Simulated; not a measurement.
Reactions of C$_{3}$H$_{9}$NO, SMILES `CC(N)CO`.

Program: an electronic-structure code. Geometries: PBE0-D4/def2-TZVP. ΔE: electronic, gas phase. CCSD(T)/CBS adds triple-zeta CCSD(T) − MP2 to the extrapolated MP2 energy (def2 sets, frozen cores). This one scheme is used for every species. Functionals use def2-TZVPP. B3LYP here is the variant with VWN-RPA as its local correlation; programs differ in this. Triplets are unrestricted, without spin–orbit coupling. Each species was taken in one conformer, which may not be the lowest.

```json
{"reaction": "`CC(N)CO` → `CC(C)(N)O`", "MP2/CBS(def2) (kcal/mol)": "-4.8", "B2PLYP (kcal/mol)": "-3.9", "B3LYP-D4 (kcal/mol)": "-3.7", "CCSD/CBS(def2) (kcal/mol)": "-4.5"}
{"reaction": "`CC(N)CO` + H₂O → `CC(N)O` + CH₃OH", "MP2/CBS(def2) (kcal/mol)": "11.7", "B2PLYP (kcal/mol)": "7.5", "B3LYP-D4 (kcal/mol)": "7.6", "CCSD/CBS(def2) (kcal/mol)": "9.7"}
{"reaction": "`CC(N)CO` + H–F → `NC(F)CO` + CH₄", "MP2/CBS(def2) (kcal/mol)": "3.0", "B2PLYP (kcal/mol)": "-3.3", "B3LYP-D4 (kcal/mol)": "-3.8", "CCSD/CBS(def2) (kcal/mol)": "0.5"}
{"reaction": "`CC(N)CO` → `CCC(N)O`", "MP2/CBS(def2) (kcal/mol)": "-4.1", "B2PLYP (kcal/mol)": "-4.3", "B3LYP-D4 (kcal/mol)": "-4.1", "CCSD/CBS(def2) (kcal/mol)": "-4.3"}
{"reaction": "`CC(N)CO` → `[CH2]` (triplet) + `NCCO`", "MP2/CBS(def2) (kcal/mol)": "111.7", "B2PLYP (kcal/mol)": "105.4", "B3LYP-D4 (kcal/mol)": "106.0", "CCSD/CBS(def2) (kcal/mol)": "105.3"}
{"reaction": "`CC(N)CO` + `N[SiH]([SiH3])Cl` → `CN[SiH]([SiH3])Cl` + `NCCO`", "MP2/CBS(def2) (kcal/mol)": "14.1", "B2PLYP (kcal/mol)": "12.6", "B3LYP-D4 (kcal/mol)": "11.8", "CCSD/CBS(def2) (kcal/mol)": "13.0"}
{"reaction": "`CC(N)CO` → `CNCOC`", "MP2/CBS(def2) (kcal/mol)": "18.5", "B2PLYP (kcal/mol)": "14.9", "B3LYP-D4 (kcal/mol)": "13.9", "CCSD/CBS(def2) (kcal/mol)": "17.0"}
{"reaction": "`CC(N)CO` + H₂ → `NCCO` + CH₄", "MP2/CBS(def2) (kcal/mol)": "-10.9", "B2PLYP (kcal/mol)": "-14.0", "B3LYP-D4 (kcal/mol)": "-13.1", "CCSD/CBS(def2) (kcal/mol)": "-13.2"}
{"reaction": "`CC(N)CO` + `N=C=O` → `O=C=NCO` + `CCN`", "MP2/CBS(def2) (kcal/mol)": "9.3", "B2PLYP (kcal/mol)": "6.7", "B3LYP-D4 (kcal/mol)": "6.8", "CCSD/CBS(def2) (kcal/mol)": "8.7"}
{"reaction": "`CC(N)CO` → `CCOCN`", "MP2/CBS(def2) (kcal/mol)": "7.9", "B2PLYP (kcal/mol)": "4.6", "B3LYP-D4 (kcal/mol)": "4.6", "CCSD/CBS(def2) (kcal/mol)": "6.5"}
```

(1) Give the CCSD(T)/CBS values in the same order. (Estimate.)

Largest T1 diagnostic: 0.018, for `N=C=O`.

Results:

(1) Computed: -4.6, 10.3, 0.9, -4.1, 108.4, 13.4, 17.2, -11.9, 9.0, 6.9 kcal/mol.

Wall times of runs on species here (2 to 14 atoms): PBE0-D4/def2-TZVPP single point (19 runs), 0.05 to 7.5 s each on 2 to 4 threads; B3LYP-D4/def2-TZVPP single point (19 runs), 0.1 to 14 s each on 2 to 4 threads; PBE0-D4/def2-TZVP relaxation (19 runs), 0.15 s to 2.2 min each on 2 to 4 threads; CCSD(T)/def2-TZVPP single point (19 runs), 0.1 s to 5.8 min each on 2 to 4 threads, plus one NVIDIA H100 GPU for one of the runs; PBE0-D4/def2-TZVP vibrational analysis (18 runs), 0.15 s to 6.6 min each on 2 to 4 threads. They ran on various AMD EPYC, Arm Neoverse and Intel Xeon processors (where recorded). Some hosts and some GPUs were shared, so the times are rough. The program was a development build.
